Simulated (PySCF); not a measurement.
**Structure elucidation problem**

An unknown has the formula C₂H₁₀OSi₄. Its calculated NMR data are:

¹H NMR (400 MHz, computed): δ 13.14 (d, 1H), 5.02 (m, 1H), 4.93 (m, 1H), 4.19 (m, 2H), 3.99 (m, 2H), 0.88 (d, 3H).

¹³C{¹H} NMR (computed): δ 261.0 (CH), -7.2 (CH3).

- structure optimised with GFN2-xTB
- shielding tensors at PBE0/pcSseg-1 (GIAO)
- run in PySCF 2.14.0 with density-fitted response routines
- in vacuum, one averaged value for each set of equivalent atoms, single conformer, non-relativistic

Referencing at the same level of theory: TMS for ¹H, ¹³C.

Task: Choose the structure that fits.
A. C#C[Si@@H]([SiH3])O[SiH2][SiH3]
B. C[Si@H]1[SiH2][Si@@H](C=O)[SiH2]1
C. C#C[Si@@H](O)[SiH]([SiH3])[SiH3]
D. C#C[Si@@H](O[SiH3])[SiH2][SiH3]

Result: B. 

1. The formula gives 2 degrees of unsaturation (1 ring in the answer).
2. 2 carbon signals for 2 carbons: no two carbons are equivalent.
3. Carbon types of the structure: 1 × CH, 1 × CH3, leaving 6 H on heteroatoms.
4. δC 261.0: carbonyl carbon.
5. δC -7.2: methyl carbon bonded to Si; an electropositive neighbour leaves it electron-rich and shielded.
6. δH 13.14: hydrogen on a carbonyl carbon.
7. δH 5.02, 4.93: hydrogen on a silicon bonded to C, 2 Si, in a 4-membered ring.
8. δH 0.88: hydrogen on a methyl carbon bonded to Si; an electropositive neighbour shields it, as in TMS itself.

The others: C#C[Si@@H](O[SiH3])[SiH2][SiH3] has carbons computed at 106.1, 90.2, with a different DEPT pattern; C#C[Si@@H](O)[SiH]([SiH3])[SiH3] would give 5 signals for carbon-bound and other non-exchanging H, not 6; C#C[Si@@H]([SiH3])O[SiH2][SiH3] has carbons computed at 106.2, 91.9, with a different DEPT pattern.

Shifts are as computed. Against solution values, carbons near 30 ppm lie about +3 ppm off and those near 130 ppm about +5 ppm. Of 1309 compounds with measured shifts, 239 miss one by over three times the rms of a fit or turn the order of signals round; such compounds aren't used in these exercises. No couplings were computed; multiplicities are counted from neighbouring protons, with m where these are inequivalent, close in shift, in a saturated or five-membered ring or joined by F or P, and br s for small geminal =CH2 splittings.

Time and hardware: 4 timed runs behind this (PBE0/pcSseg-1 NMR shielding; inputs of 17 atoms) took 36 to 65 s of wall time each, on one thread of Arm Neoverse N1 or Arm Neoverse V1. The hosts were shared with other jobs.
